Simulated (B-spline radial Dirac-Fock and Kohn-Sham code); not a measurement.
# Auger decay of the N2 hole in Rn³⁺

System: radon as Rn³⁺, [Xe] 4f14 5d10 6s2 6p3.

The run's input, task.json:

```json
{"items": [{
  "Z": 86,
  "q": 3,
  "cfg": [[1, 0, 2], [2, 0, 2], [2, 1, 6], [3, 0, 2], [3, 1, 6], [3, 2, 10], [4, 0, 2], [4, 1, 6], [4, 2, 10], [4, 3, 14], [5, 0, 2], [5, 1, 6], [5, 2, 10], [6, 0, 2], [6, 1, 3]],
  "A": 222,
  "rrms": 5.6915,
  "do": ["binding", "quiet", "decay"],
  "holes": ["K", "L1", "L2", "L3", "M1", "M2", "M3", "M4", "M5", "N1", "N2", "N3", "N4", "N5", "N6", "N7"]
}]}
```

Command: `python xray_run.py task.json out`

Method: a relativistic independent-particle model: LDA orbitals of the hole state, radiative multipoles to third order, Auger rates from the Coulomb interaction with a continuum orbital, Dirac-Fock energies. Computed with a radial finite-basis atomic code. Kinetic energies are configuration averages from the vacuum level; the two-hole energies are estimated from single-hole states.

```
transition  kinetic energy (eV)  width (meV)  share (%)
   N2-N3O4                48.42          155        1.2
   N2-N3O5                53.37          254        1.9
   N2-N4N6                86.43         1670       12.7
   N2-N4N7                90.17         3720       28.4
   N2-N4O1                109.0          707        5.4
   N2-N5N6                113.0          660        5.0
   N2-N5N7                122.1          178        1.4
   N2-N5O1                138.3          111        0.8
   N2-N4O2                    –          554        4.2
   N2-N5O2                    –          458        3.5
   N2-N4O3                198.0          766        5.8
   N2-N5O3                227.5          102        0.8
   N2-N4O4                281.3          404        3.1
   N2-N4O5                285.7          632        4.8
   N2-N4P1                319.4          125        1.0
   N2-N6N7                425.1          249        1.9
   N2-N6O1                444.1         89.1        0.7
   N2-N6O2                    –          364        2.8
   N2-N7O2                    –          567        4.3
   N2-O2O3                    –         62.9        0.5
   N2-N6O4                616.2         98.8        0.8
   N2-N6O5                620.9         73.5        0.6
   N2-N7O4                622.8          210        1.6
   N2-O2O5                    –         78.0        0.6
```

A dash stands for an energy that rests on an unreliable hole state.

Coster-Kronig rates are the weakest part of this model and often come out 1.5 to 2.5 times too large. Super-Coster-Kronig decay this fast strains the one-particle picture, and such widths tend to come out too large. The listed channels hold 94 % of the non-radiative rate. Summed by principal shells, of 13.1 eV in all: NNN 49.8 %, NNO 44.3 %, NNP 3.4 %, NOO 2.3 %, NOP 0.3 %.
